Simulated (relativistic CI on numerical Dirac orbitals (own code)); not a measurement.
Level scheme of Rf⁵⁸⁺

Calculated at this level of theory: Dirac-Coulomb-Breit CI, orbitals from a KLI potential per configuration, model QED, unscaled Slater integrals (own radial code, finite nucleus).

CI space (outside the closed core [Ar] 3d10): 4s²4p⁶4d¹⁰, 4s²4p⁶4d⁹4f, 4s²4p⁵4d¹⁰4f, 4s4p⁶4d¹⁰4f, 4s²4p⁶4d⁹5s, 4s²4p⁶4d⁹5p, 4s²4p⁶4d⁹5d, 4s²4p⁵4d¹⁰5s, 4p⁶4d¹⁰4f², 4p⁶4d⁹4f³, 4p⁵4d¹⁰4f³, 4p⁶4d⁹4f²5s, 4p⁶4d⁹4f²5p, 4p⁶4d⁹4f²5d. Double excitations out of closed p, d and f shells are left out; levels of such configurations are missing from the list, as are those of other unlisted configurations, and high levels can miss mixing partners. These lack a partner that the ground configuration has and come out too high: 4s²4p⁵4d¹⁰5s.

```csv
No.,Configuration,Term,J,E (eV),%,Next component (%),Lifetime (s)
1,4s²4p⁶4d¹⁰,¹S,0,0.00,100,,
2,4s²4p⁶4d⁹4f,³P°,0,337.02,100,,
3,4s²4p⁶4d⁹4f,³P°,1,343.05,69,31 ³D°,2.57e-10
4,4s²4p⁶4d⁹4f,³H°,5,348.41,54,42 ¹H°,
5,4s²4p⁶4d⁹4f,³D°,2,350.12,53,27 ³F°,1.98e-04
6,4s²4p⁶4d⁹4f,³F°,3,354.59,55,18 ³G°,1.70e-03
7,4s²4p⁶4d⁹4f,³G°,4,355.50,50,26 ¹G°,1.06e-03
8,4s²4p⁶4d⁹4f,³H°,6,376.58,100,,7.10e-06
9,4s²4p⁶4d⁹4f,¹D°,2,378.46,51,33 ³P°,1.58e-06
10,4s²4p⁶4d⁹4f,³F°,4,385.09,66,31 ¹G°,5.48e-06
11,4s²4p⁶4d⁹4f,³G°,5,387.93,82,17 ¹H°,4.53e-06
12,4s²4p⁶4d⁹4f,³D°,3,389.07,47,43 ¹F°,3.28e-06
13,4s²4p⁶4d⁹4f,³D°,1,404.01,56,27 ³P°,8.01e-13
14,4s²4p⁶4d⁹4f,³H°,4,449.13,82,15 ¹G°,1.18e-07
15,4s²4p⁶4d⁹4f,³F°,2,452.89,51,39 ¹D°,1.15e-07
16,4s²4p⁶4d⁹4f,³G°,3,461.33,69,27 ¹F°,1.09e-07
17,4s²4p⁶4d⁹4f,³P°,2,477.85,45,41 ³D°,1.22e-07
18,4s²4p⁶4d⁹4f,³H°,5,482.99,45,41 ¹H°,1.06e-07
19,4s²4p⁶4d⁹4f,³F°,3,487.92,41,35 ³D°,1.08e-07
20,4s²4p⁶4d⁹4f,³G°,4,489.63,47,28 ¹G°,1.09e-07
21,4s²4p⁶4d⁹4f,¹P°,1,502.58,83,12 ³D°,8.36e-14
22,4s²4p⁵4d¹⁰4f,³D,1,767.47,100,,2.77e-13
23,4s²4p⁵4d¹⁰4f,³G,4,774.96,55,42 ¹G,2.72e-13
24,4s²4p⁵4d¹⁰4f,³D,2,776.16,57,41 ³F,2.72e-13
25,4s²4p⁵4d¹⁰4f,³F,3,780.30,51,23 ³G,2.70e-13
26,4s²4p⁵4d¹⁰4f,³G,5,802.83,100,,2.74e-13
27,4s²4p⁵4d¹⁰4f,¹F,3,808.29,45,41 ³D,2.74e-13
28,4s²4p⁵4d¹⁰4f,³F,4,813.61,71,25 ¹G,2.68e-13
29,4s²4p⁵4d¹⁰4f,¹D,2,815.30,63,22 ³D,2.86e-13
30,4s²4p⁶4d⁹5s,³D,3,1051.40,100,,2.19e-08
31,4s²4p⁶4d⁹5s,¹D,2,1053.43,58,42 ³D,1.63e-10
32,4s²4p⁶4d⁹5p,³P°,2,1148.80,50,34 ³D°,1.70e-11
33,4s²4p⁶4d⁹5p,³F°,3,1150.19,45,33 ¹F°,1.59e-11
34,4s²4p⁶4d⁹5s,³D,1,1154.55,100,,5.49e-09
35,4s²4p⁶4d⁹5s,³D,2,1155.79,58,42 ¹D,1.93e-10
36,4s²4p⁶4d⁹5p,³F°,2,1252.24,76,19 ¹D°,1.61e-11
37,4s²4p⁶4d⁹5p,³D°,1,1255.55,49,33 ¹P°,7.23e-14
38,4s²4p⁵4d¹⁰4f,³G,3,1329.14,73,20 ¹F,3.40e-14
39,4s²4p⁵4d¹⁰4f,³F,2,1339.71,44,35 ¹D,3.43e-14
40,4s²4p⁵4d¹⁰4f,³D,3,1361.17,53,31 ³F,3.41e-14
41,4s²4p⁵4d¹⁰4f,³G,4,1363.84,41,34 ¹G,3.39e-14
42,4s²4p⁶4d⁹5p,³F°,4,1378.91,100,,4.23e-13
43,4s²4p⁶4d⁹5p,¹D°,2,1379.85,47,40 ³P°,4.84e-13
44,4s²4p⁶4d⁹5p,¹P°,1,1380.17,59,32 ³P°,5.01e-14
45,4s²4p⁶4d⁹5p,³D°,3,1383.74,71,27 ¹F°,4.16e-13
46,4s²4p⁵4d¹⁰5s,³P°,2,1475.46,86,7 4s²4p⁶4d⁹5p ³D°,2.60e-13
47,4s²4p⁵4d¹⁰5s,¹P°,1,1477.59,43,23 ³P°,7.42e-14
48,4s²4p⁶4d⁹5p,³P°,0,1478.71,100,,4.50e-13
49,4s²4p⁶4d⁹5p,³F°,3,1483.40,53,40 ¹F°,4.23e-13
50,4s²4p⁶4d⁹5p,³P°,1,1485.81,38,27 ³D°,5.67e-14
51,4s²4p⁶4d⁹5p,³D°,2,1487.74,47,17 ¹D°,3.20e-13
52,4s²4p⁶4d⁹5d,³P,1,1521.72,48,38 ³S,1.39e-13
53,4s²4p⁶4d⁹5d,³G,4,1524.82,51,41 ¹G,1.40e-13
54,4s²4p⁶4d⁹5d,³D,2,1526.47,50,28 ³P,1.37e-13
55,4s²4p⁶4d⁹5d,³F,3,1528.30,49,23 ¹F,1.37e-13
56,4s4p⁶4d¹⁰4f,³F°,2,1540.87,100,,4.85e-14
57,4s4p⁶4d¹⁰4f,³F°,3,1544.21,71,29 ¹F°,4.83e-14
58,4s²4p⁶4d⁹5d,¹P,1,1566.46,56,26 ³S,2.81e-13
59,4s²4p⁶4d⁹5d,³G,5,1567.61,100,,2.71e-13
60,4s²4p⁶4d⁹5d,³D,3,1571.14,61,36 ¹F,2.67e-13
61,4s²4p⁶4d⁹5d,¹D,2,1571.60,48,44 ³P,2.60e-13
62,4s4p⁶4d¹⁰4f,³F°,4,1572.32,100,,4.85e-14
63,4s²4p⁶4d⁹5d,³F,4,1572.62,81,19 ¹G,2.66e-13
64,4s4p⁶4d¹⁰4f,¹F°,3,1578.78,71,29 ³F°,4.85e-14
65,4s²4p⁶4d⁹5d,³P,0,1587.74,76,24 ¹S,2.35e-13
66,4s²4p⁶4d⁹5d,³G,3,1627.66,82,16 ¹F,1.42e-13
67,4s²4p⁶4d⁹5d,³D,1,1627.67,54,38 ¹P,1.41e-13
68,4s²4p⁶4d⁹5d,³F,2,1632.42,66,29 ¹D,1.37e-13
69,4s²4p⁶4d⁹5d,¹S,0,1656.60,76,24 ³P,1.42e-13
70,4s²4p⁶4d⁹5d,³P,1,1669.54,52,28 ³S,2.64e-13
```

Energies count from the lowest computed level; ° marks odd parity; lifetimes are radiative, by E1, M1, E2, M2, E3 decay to levels of this space only; some are left blank where a channel outside the calculation adds to the decay or the decay crosses a small, uncertain gap.

The mean weight of the leading LS term, summed over parents, in these 70 levels is 65 %, and that of the leading jj configuration (from the same eigenvectors) 97 %, so jj coupling describes them better and the LS labels are nominal.

At this charge energies of transitions that change n are usually good to better than 1 %, and those within a shell (Δn = 0) to a few per cent.

LS names give the leading component of a level, which can be under half, so a name can repeat, a term be missing and a line seem to break the LS rules.

Run time: the calculation behind this took 3.3 s on one thread of Arm Neoverse N1. The host was shared with other jobs, which can slow a run.
